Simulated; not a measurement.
GaH7O4Si, SMILES `[OH][Ga-]([OH])([OH])[OH+][SiH3]`. Total charge 0; spin multiplicity 1.

| atom | x (Å) | y (Å) | z (Å) |
| --- | --- | --- | --- |
| O1 | 0.648 | -1.448 | 0.838 |
| Ga2 | 0.918 | -0.471 | -0.652 |
| O3 | 0.040 | -0.911 | -2.173 |
| O4 | 2.438 | 0.467 | -0.735 |
| O5 | -0.636 | 0.856 | -0.223 |
| Si6 | -1.372 | 0.831 | 1.302 |
| H7 | 1.432 | -1.520 | 1.386 |
| H8 | -0.205 | -1.836 | -2.226 |
| H9 | 2.649 | 0.759 | -1.623 |
| H10 | -1.193 | 0.694 | -0.996 |
| H11 | -2.084 | -0.444 | 1.523 |
| H12 | -0.289 | 1.073 | 2.271 |
| H13 | -2.345 | 1.952 | 1.307 |

(1) List the harmonic frequencies (cm⁻¹, unscaled) at PBE0-D4/def2-TZVP. (An estimate is asked.)

(2) Is this a minimum?

(3) Give the ideal-gas thermochemistry at 298.15 K and 1 bar (rigid rotor, harmonic oscillator; point group C1, symmetry number 1).

## Answers

(1) Computed: 49, 54, 117, 132, 169, 180, 188, 221, 260, 268, 292, 351, 501, 632, 681, 700, 710, 717, 802, 816, 836, 849, 932, 951, 972, 1025, 2235, 2273, 2303, 3793, 3910, 3911, 3917.

(2) Yes, all 33 modes are real.

(3) Zero-point energy 213.8 kJ/mol; H(298) − E = 245.6 kJ/mol; entropy 434.7 J/(mol·K), of which translation 172.8, rotation 120.1, vibration 141.8; G(298) − E = 116.0 kJ/mol. Modes under 100 cm⁻¹ are hindered rotations or soft bends, so the harmonic entropy is rough.

Wall times of runs on this molecule (13 atoms): PBE0-D4/def2-TZVP relaxation, 1.8 min; PBE0-D4/def2-TZVP vibrational analysis, 6.6 min. They ran on 4 threads of Arm Neoverse V1. The hosts were shared, so the times are rough. The program was a development build.
